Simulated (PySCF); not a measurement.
C2H7AlFN, SMILES C[NH][Al]([CH3])[F]. Atoms are numbered in the order given.

```xyz
12

Al    -0.1051     0.5217     0.0000
F     -1.3511     1.6391     0.0000
C      1.7440     1.1189     0.0000
H      2.4595     0.2810     0.0000
H      1.9549     1.7423     0.8854
H      1.9549     1.7423    -0.8854
N     -0.6125    -1.1768     0.0000
C      0.2063    -2.3756     0.0000
H     -1.6068    -1.3927     0.0000
H      0.0368    -3.0108    -0.8905
H      0.0368    -3.0108     0.8905
H      1.2754    -2.1079     0.0000
```

Geometry: B3LYP-D3(BJ)/def2-SVP. One conformer was computed; it need not be the lowest.

These are PySCF with PBE/def2-TZVP values and carry that method's errors.

ESP charges are fitted to the potential on shells at 1.4 to 2.0 van der Waals radii. Atomic charges (e):

```csv
atom,meta-Löwdin,Mulliken,IAO,ESP fit
Al1,1.02,0.58,1.21,1.00
F2,-0.52,-0.33,-0.56,-0.45
C3,-0.67,-0.58,-0.83,-0.69
H4,0.13,0.13,0.16,0.16
H5,0.14,0.14,0.17,0.15
H6,0.14,0.14,0.17,0.15
N7,-0.57,-0.37,-0.69,-0.80
C8,-0.23,-0.28,-0.30,0.02
H9,0.23,0.21,0.26,0.34
H10,0.11,0.12,0.13,0.04
H11,0.11,0.12,0.13,0.04
H12,0.11,0.11,0.14,0.04
```
